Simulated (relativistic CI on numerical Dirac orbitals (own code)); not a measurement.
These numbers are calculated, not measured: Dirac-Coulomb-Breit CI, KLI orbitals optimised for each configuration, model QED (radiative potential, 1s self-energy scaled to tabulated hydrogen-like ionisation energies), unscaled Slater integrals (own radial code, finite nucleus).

The strongest absorption lines from the ground level of an ion, among the configurations computed and to levels below about 330 eV (vacuum wavelength in nm, gf): 4.5157 (3.8), 4.7098 (6.6), 6.1049 (13), 6.2377 (2.6), 6.4329 (1.5), 6.5809 (3), 7.5404 (2.1), 7.7167 (1.6).

(1) Which ion is it?
A. Bh³⁷⁺
B. Md³¹⁺
C. Md²⁹⁺
D. Rf³⁴⁺

Results:

(1) B. Md³¹⁺ has 70 electrons and the ground level 5s2 5p6 5d2 3F_2; the strongest line goes to 5s2 5p6 5d 5f 3G°_3. The pattern of lines fixes the number of electrons, and along that sequence the line energies rise steadily with the charge (about as its square where n changes within one kind of shell, about linearly where n is kept but much faster in heavy ions where fine structure, which grows about as Z⁴, sets the gap, and irregularly where shells cross), which fixes Z. Configurations outside the model, such as inner-shell arrays, can give stronger lines. At this charge energies of transitions that change n are usually good to better than 1 %, and those within a shell (Δn = 0) to a few per cent. Terms inside the open d or f shell come out 10 to 20 % too wide with unscaled integrals.

LS names give the leading component of a level, which can be under half, so a name can repeat, a term be missing and a line seem to break the LS rules.

The run behind this took 2.8 s of wall time on one thread of Arm Neoverse N1. The host was shared, so the time is rough.
